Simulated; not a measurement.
A set of 12 reactions (hydrolysis), with CCSD(T)/CBS values in kJ/mol:

```csv
reaction,ΔE
`C[CH2][InH][Cl]` + H₂O → `[OH][InH][Cl]` + `CC`,-52.3
`FC(=[Se])CS` + H₂O → `OC(F)=[Se]` + CH₃SH,-3.5
`[CH3][V](=[NH])([OH])[Cl]` + H₂O → `[NH]=[V]([OH])([OH])[Cl]` + CH₄,-122.6
`[OH][In]([SH])[SeH]` + H₂O → `[OH][In]([OH])[SH]` + H₂Se,88.6
`CC(C)[O][Mg][F]` + H₂O → `CC(C)[O][Mg][OH]` + H–F,59.3
`FC(=[Se])CS` + H₂O → `OCS` + `FC=[Se]`,81.8
`F/C=[C](/[AlH2])[SiH3]` + H₂O → `O/C=[C](\[AlH2])[SiH3]` + H–F,-19.2
`N[SiH2][SiH](N)O` + H₂O → `N[SiH](O)[SiH2]O` + NH₃,-39.7
`CB([SiH3])Br` + H₂O → `CB(O)Br` + SiH₄,-156.6
`[F][GeH2][CH2][GaH2]` + H₂O → `O[CH2][GaH2]` + `[F][GeH3]`,160.7
`N=[C](Cl)[Ga]([F])[Cl]` + H₂O → `[OH][Ga]([F])[Cl]` + `N=CCl`,-48.7
`C[O][InH][NH2]` + H₂O → `[NH2][InH][OH]` + CH₃OH,-2.0
```

Computed with an electronic-structure code on PBE0-D4/def2-TZVP structures; ΔE is electronic, products minus reactants. CCSD(T)/CBS is the MP2 limit (def2-TZVPP, def2-QZVPP) plus CCSD(T) − MP2 in def2-TZVPP, frozen cores. This one scheme is used for every species. Double bonds are as drawn, so ΔE can hold a change between cis and trans. Functionals use def2-TZVPP. B3LYP here is the variant with VWN-RPA as its local correlation; programs differ in this. Elements past krypton have def2 core potentials. For Br, Ga, Ge, In, Mg, Se, V outer-core shells are correlated without core-valence functions, which leaves a few kJ/mol of doubt a bond. Scalar relativity is left out up to krypton. One conformer a species, not always the lowest. Close contacts that the SMILES don't draw, and that count in the energies: Ga···F 2.25 Å in `[F][GeH2][CH2][GaH2]`.

Give the mean, mean absolute and largest difference (level minus CCSD(T)/CBS, kJ/mol) for: PBE-D4, r2SCAN-D4, B3LYP-D4, ωB97X-V, ωB97M-V, B2PLYP, r2SCAN, PBE0, HF/def2-TZVPP, SCS-MP2/def2-TZVPP, CCSD(T)/def2-TZVPP, HF/def2-QZVPP, MP2/def2-QZVPP, MP2/CBS(def2). (Best estimate.)

The calculation gave: 
```
             level   mean  mean absolute  largest
            PBE-D4   -4.4            7.1    -18.3
         r2SCAN-D4   -6.9            7.5    -22.6
          B3LYP-D4   -6.1            7.4    -21.0
           ωB97X-V   -7.6            9.0    -21.6
           ωB97M-V   -5.3            6.4    -18.7
            B2PLYP   -8.9            9.9    -21.2
            r2SCAN   -7.7            8.5    -24.2
              PBE0   -6.0            7.0    -23.8
     HF/def2-TZVPP  -13.5           16.4    -38.6
SCS-MP2/def2-TZVPP   -5.4            5.6    -13.9
CCSD(T)/def2-TZVPP   -3.0            3.1     -6.2
     HF/def2-QZVPP  -13.4           17.0    -40.5
    MP2/def2-QZVPP   -0.3            4.7    -14.9
     MP2/CBS(def2)    1.0            5.0    -13.4
```

The largest T1 diagnostic in the set is 0.031, for `[CH3][V](=[NH])([OH])[Cl]` (customary mark 0.02).

CCSD(T)/CBS is a level of theory with its own doubt, and the functionals carry their triple-zeta basis error, so these figures describe this set and don't rank the functionals.

Wall-clock times of runs on species here (2 to 14 atoms): PBE-D4/def2-TZVPP single point (35 runs), 0.2 to 3.8 s each on 2 to 4 threads; B3LYP-D4/def2-TZVPP single point (35 runs), 0.25 to 6 s each on 2 to 4 threads; B97M-V/def2-TZVPP single point (33 runs), 0.45 to 13 s each on 2 to 4 threads; CCSD(T)/def2-QZVPP single point (10 runs), 0.75 s to 4.8 min each on 2 to 4 threads, plus one NVIDIA H100 GPU for one of the runs; PBE0-D4/def2-TZVP relaxation (35 runs), 0.76 to 51 s each on 2 to 4 threads; PBE0-D4/def2-TZVP vibrational analysis (33 runs), 0.8 s to 4.1 min each on 2 to 4 threads. They ran on various AMD EPYC, Arm Neoverse and Intel Xeon processors (where recorded). Some hosts and some GPUs were shared with other jobs. The program was a development build.
